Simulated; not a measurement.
Pt2+, 76 electrons, occupied as [Xe] 4f14 5d8. Method: Dirac Kohn-Sham, PBE, spin-unpolarised, spherical densities, finite nucleus; open shells fill j = l - 1/2 first; Fermi nuclear charge, rms radius 5.427 fm; computed with a radial shooting solver on a logarithmic mesh with Libxc functionals.

Normalised radial functions P(r) = r R(r) (large component), r in bohr:

```
   r/bohr * 4f7/2, o 5p3/2, + 5d3/2 (the largest magnitude, 1.42, reaches the edge; | marks zero, & curves that meet)
 0.001319                             &
 0.001524                             &
 0.001745                             &
 0.002016                             &
 0.002328                             &
 0.002689                             &
 0.003105                             &
 0.003586                             &
 0.004141                             &
 0.004783                             &
 0.005524                             &o
 0.006379                             &o
 0.007367                             &o
 0.008508                             &o
 0.009748                             &o
  0.01126                             & o
    0.013                             & o
  0.01501                             &  o
  0.01734                             &  o
  0.02003                             &   o
  0.02313                             *+  o
  0.02671                             *+   o
  0.03085                             *+   o
  0.03562                             *+   o
  0.04114                             * +  o
  0.04751                             |*+  o
  0.05487                             |* +o
  0.06287                             |* o+
   0.0726                             |o* +
  0.08385                           o |  * +
  0.09684                         o   |   *+
   0.1118                       o     |    +*
   0.1292                      o      |    +  *
   0.1492                      o      |   +     *
   0.1723                       o     | +          *
   0.1989                          o  +                *
   0.2298                          +  |o                  *
   0.2653                       +     |     o                *
   0.3064                      +      |         o              *
   0.3539                     +       |          o               *
   0.4055                      +      |         o                *
   0.4683                        +    |     o                   *
   0.5408                            +o                       *
   0.6245                      o      |  +                 *
   0.7213               o             |       +        *
    0.833          o                  |           +*
    0.962        o                    |         *    +
    1.111         o                   |      *         +
    1.283           o                 |   *            +
    1.482               o             |  *            +
    1.711                   o         | *           +
    1.976                       o     |*          +
    2.264                         o   *        +
    2.615                           o *      +
     3.02                            o*   +
    3.488                             &  +
    4.028                             & +
    4.652                             &+
    5.372                             &
```

4f7/2: eigenvalue -89.130 eV, 0 radial nodes, <r> = 0.520 bohr, 90 % of the charge inside 0.839 bohr. 5p3/2: eigenvalue -72.575 eV, 3 radial nodes at r = 0.0764, 0.219, 0.538 bohr, <r> = 1.13 bohr, 90 % of the charge inside 1.64 bohr. 5d3/2: eigenvalue -26.671 eV, 2 radial nodes at r = 0.194, 0.565 bohr, <r> = 1.53 bohr, 90 % of the charge inside 2.35 bohr.

The calculation behind this took 0.21 s of wall time on one thread (processor not recorded).
